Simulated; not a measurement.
Reaction (cleavage of the Al–Si bond): `C[O][Al]([NH2])[SiH3]` + HCl → `C[O][Al]([NH2])[Cl]` + SiH₄

Program: an electronic-structure code. Geometries: PBE0-D4/def2-TZVP. ΔE: electronic, gas phase. CCSD(T)/CBS is the MP2 limit (def2-TZVPP, def2-QZVPP) plus CCSD(T) − MP2 in def2-TZVPP, frozen cores. This one scheme is used for every species. Functionals use def2-TZVPP. One conformer a species, not always the lowest.

```csv
level,ΔE (kJ/mol),difference from CCSD(T)/CBS
r2SCAN-D4,-158.5,0.7
PBE0-D4,-147.0,12.2
ωB97X-V,-158.9,0.3
ωB97M-V,-164.1,-4.9
r2SCAN,-159.1,0.1
HF/def2-TZVPP,-184.0,-24.8
CCSD/def2-TZVPP,-160.1,-0.9
HF/def2-QZVPP,-184.1,-24.9
MP2/def2-QZVPP,-169.5,-10.3
CCSD/CBS(def2),-162.3,-3.1
CCSD(T)/CBS,-159.2,0
```

Largest T1 diagnostic among the species: 0.013.

From PBE to PBE0 (25 % exact exchange), in def2-TZVPP and without D4, ΔE moves by −9.0 kJ/mol. In def2-TZVPP, CCSD(T) changes the Hartree–Fock value by +26.9 kJ/mol (the triples alone add +3.1 kJ/mol) and MP2 changes it by +15.8 kJ/mol.

CCSD(T)/CBS has its own doubt, a few kJ/mol and more with outer-core shells, so smaller differences from it don't rank the levels.

Wall-clock times of runs on species here (2 to 13 atoms): PBE0-D4/def2-TZVPP single point (4 runs), 0.2 to 4.1 s each; CCSD(T)/def2-TZVPP single point (4 runs), 0.25 s to 4.2 min each. They ran on 2 to 4 threads of Arm Neoverse V1 (where recorded). Some hosts were shared, so the times are rough. The program was a development build.
